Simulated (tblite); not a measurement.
Compound: C₆H₁₀FPSi.
SMILES: `Cc1c(F)[pH]c([SiH3])c1C`

Calculated harmonic vibrations of the isolated species, GFN2-xTB (tblite), most abundant isotopes, no scaling. The method is semi-empirical: single wavenumbers can be off by several per cent or more. Modes of hydrogen on phosphorus and silicon can be 10 to 20 % off.

Harmonic wavenumbers (cm⁻¹): 82.9, 90.8, 104.4, 130.3, 156.1, 159.4, 222.9, 249.9, 275.3, 284.0, 354.3, 390.3, 397.8, 490.7, 523.7, 540.9, 554.9, 565.8, 675.3, 736.0, 766.3, 781.6, 782.8, 788.5, 883.3, 963.7, 1017.6, 1024.3, 1028.8, 1043.8, 1109.4, 1194.7, 1341.0, 1394.5, 1403.4, 1464.7, 1467.1, 1478.5, 1478.8, 1546.2, 1625.7, 2229.1, 2237.7, 2249.3, 2270.6, 2997.6, 3000.3, 3009.1, 3014.8, 3047.4, 3054.2.

A = 1747, B = 900.5, C = 605.7 MHz; mass 160.027 u (most abundant isotopes); point group C1, symmetry number 1.

Task: Zero-point energy?

Result: ½Σν̃ = 29340 cm⁻¹ = 83.89 kcal/mol.

Task: What is S at 500 K and 1 bar for an ideal gas of classical rigid rotors and harmonic oscillators?

Result: Translation 43.71, rotation 31.74, vibration 57.57: S = 133.0 cal/(mol K).

Task: And Cp and H(500 K) − H(0)?

Result: Cp = 62.60 cal/(mol K), of which vibrations give 54.65 (their classical limit is 51 R = 101.3); H(500 K) − H(0) = 18.96 kcal/mol without the zero-point energy, 14.98 from vibrations.

Task: Which modes carry the vibrational entropy at 500 K?

Result: 82.9 cm⁻¹: 4.84; 90.8 cm⁻¹: 4.66; 104.4 cm⁻¹: 4.38; 130.3 cm⁻¹: 3.95; 156.1 cm⁻¹: 3.59; 159.4 cm⁻¹: 3.55 cal/(mol K); the other 45 give 32.59 together.

Task: How do the functions run with temperature in this model?

Result: 
```
T (K)  S (cal/(mol K))  Cp (cal/(mol K))  H − H(0) (kcal/mol)  G − H(0) (kcal/mol)  ln q(vib)
  100             71.0              21.1                 1.35                -5.76       1.43
  200             89.7              33.9                 4.12               -13.83       4.48
  300            105.6              45.1                 8.08               -23.61       7.68
  800            166.4              79.1                40.43               -92.67      22.44
 1000            184.8              86.1                56.99              -127.83      27.58
```

q(vib) and H(0) count from the zero-point level.

Task: Blend soft modes into free rotors: weight 1/[1 + (100 cm⁻¹/ν̃)⁴] for the oscillator and the rest for a rotor with moment μB/(μ + B), μ = h/(8π²ν), B = 10⁻⁴⁴ kg m². What vibrational entropy results?

Result: 55.09 cal/(mol K) in place of 57.57, which changes −T·S at 500 K by +1.24 kcal/mol.

Task: What must be added to the electronic energy to get the Gibbs energy at 500 K and 1 bar?

Result: ZPE + [H(500 K) − H(0)] − T·S = 83.89 + 18.96 − 66.52 = 36.33 kcal/mol.

Hindered rotation and anharmonicity are outside this model. The structure is chiral; the term R ln 2 for an equal mix with its mirror image is left out.
